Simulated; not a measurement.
This geometry of CH5BN2 (9 atoms, charge 0, multiplicity 1) is a first-order saddle point.

All numbers below come from RKS B3LYP/def2-SVP.

```xyz
9
Properties=species:S:1:pos:R:3
B -0.796 1.151 -0.490
C 0.091 0.130 -0.114
N 1.397 -0.272 -0.426
N -0.615 -0.807 0.727
H -1.660 1.901 -0.799
H 1.945 -0.489 0.407
H 1.896 0.383 -1.023
H -1.072 -1.584 0.251
H -1.186 -0.413 1.466
```

Task: Which two structures does it join? (They come from a converged band through this point; their orientation in space is the band's.)

Result: Bonds broken: B1–N4. The dihedral N3–C2–N4–H9 goes from 70 to 168°.

First end point:

```xyz
9
Properties=species:S:1:pos:R:3
B -0.912 0.934 -0.251
C 0.280 0.236 -0.177
N 1.555 -0.277 -0.195
N -0.967 -0.502 0.444
H -1.733 1.772 -0.467
H 2.240 0.250 0.343
H 1.925 -0.486 -1.121
H -1.353 -1.320 -0.034
H -1.034 -0.608 1.459
```

Last end point:

```xyz
9
Properties=species:S:1:pos:R:3
B -0.730 1.242 -0.469
C -0.045 0.082 -0.032
N 1.272 -0.271 -0.423
N -0.593 -0.880 0.855
H -1.307 2.209 -0.836
H 1.921 -0.288 0.366
H 1.647 0.289 -1.185
H -0.712 -1.795 0.414
H -1.453 -0.587 1.310
```

Task: How far does it lie above each of them?

Result: 0.53 eV above the first and 0.02 eV above the second. This is the barrier of this one path; another mechanism may lie lower. The orbitals stay closed-shell, which can raise the energy where a bond breaks towards radicals; this wasn't checked here.

Time of the run: 4.1 min on 1 thread of Arm Neoverse V2 (shared host), peak memory 0.15 GiB.
